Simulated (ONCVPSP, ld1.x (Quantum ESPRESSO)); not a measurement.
## Pseudopotentials across the periodic table

Generated with ld1.x 7.5 (TM, RRKJ, ultrasoft, PAW), atompaw 4.2 or ONCVPSP 4.0.1. The cutoff is in Ry: for ld1.x and atompaw files where the sum of valence levels is converged to 10 mRy in a Bessel basis, for ONCV files where the hardest occupied wave has 1 mHa per electron of residual kinetic energy. The error is the largest all-electron minus pseudo excitation energy over each file’s own four to seven test configurations (ionisations up to +4, promotions, holes and added fractions of an electron), all of which were solved. The labels leave out finer settings (local radius, basis sizes, second energies), which also bear on the numbers. Spin-polarised tests are not counted. The rows are a selection from randomly drawn settings: files with unsolved tests, undetermined cutoffs or missed reference levels are left out.

A true bound ghost makes a file unfit for plane-wave use even where its test errors are small: the radial tests pick states by their node count and pass the ghost by.

```csv
element,potential,cutoff (Ry),largest error (meV),bound ghosts
Tc,"ONCV, PBE, scalar-relativistic, rc 2.05/2.20/1.35 (spd), local smoothed, core correction no, reference 4s2 4p6 4d5 5s1.75 5p0.25, qcut 7/7.6/6.3, projectors 2/2/2",47,-7.2,none
Cd,"ONCV, PBE, scalar-relativistic, rc 1.35/1.05/1.75 (spd), local smoothed, core correction yes, reference 4s2 4p6 4d10 5s2, qcut 6.8/8.7/9.7, projectors 2/2/2",238,-340,none
Sb,"ONCV, LDA (Perdew-Wang 92), scalar-relativistic, rc 1.80/1.98 (sp), local s, core correction no, reference 5s2 5p3, qcut 3.3/3.6, projectors 0/1",23,+118,none
No,"ONCV, PBE, scalar-relativistic, rc 2.60/1.65/2.45/1.35 (spdf), local f, core correction no, reference 5f14 6p6 7s2, qcut 2.1/4.7/3.8/13, projectors 2/3/1/0",133,+167,"s, d"
```

(1) Fill in the row for Se: ONCV, LDA (Perdew-Wang 92), scalar-relativistic, rc 0.90/0.85/1.05 (spd), local smoothed, core correction yes, reference 3s2 3p6 3d10 4s2 4p4, qcut 11.4/19.5/15.5, projectors 2/3/2.

(2) Fill in the row for W: TM, PBE, scalar-relativistic, rc 2.50/3.10/2.60 (spd), local smoothed, core correction yes, reference 5d4 6s1 6p1.

(3) Fill in the row for Cd: ONCV, PBE, scalar-relativistic, rc 1.15/1.20/1.80/1.60 (spdf), local smoothed, core correction no, reference 4s2 4p6 4d10 5s1.5, qcut 8.9/12.8/9.4/6.1, projectors 2/3/1/2.

Results:

(1) cutoff 190 Ry, largest error -3.9 meV, bound ghosts: none.

(2) cutoff 25 Ry, largest error -59 meV, bound ghosts: s.

(3) cutoff 107 Ry, largest error -136 meV, bound ghosts: none.

Time and hardware: 7 timed runs behind this took 1.7 to 6.5 s of wall time each (median 3.3 s), on one thread (processor not recorded).
